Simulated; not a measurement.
Results of a calculation; reference values are marked as such.
Task: Coulomb parameter of the 6d shell of neutral dubnium in the model configuration [Rn] 5f14 6d4 7s1, as a second difference U = [E(n + 0.25) + E(n - 0.25) - 2 E(n)] / (0.25)^2 with all orbitals relaxed. "Bare": the charge of the atom changes with n. "Screened": the 7s shell takes up the change at fixed total charge, which measures U(6d,6d) + U(7s,7s) - 2 U(6d,7s). Level of theory: Dirac Kohn-Sham, PBE, spin-unpolarised, spherical densities, finite nucleus; open shells are shared between the two j in proportion to 2j + 1; Fermi nuclear charge, rms radius 5.96 fm (estimated from 0.836 A^(1/3) + 0.57 fm) (a radial shooting solver on a logarithmic mesh with Libxc functionals). Estimate both.

Result: U(bare) = 6.112 eV, U(screened by 7s) = 0.140 eV. The step up makes a negative ion, whose loosely bound charge lowers the bare value.

Time and hardware: 5 timed runs behind this took 0.16 to 0.18 s of wall time each (median 0.17 s), on one thread (processor not recorded).
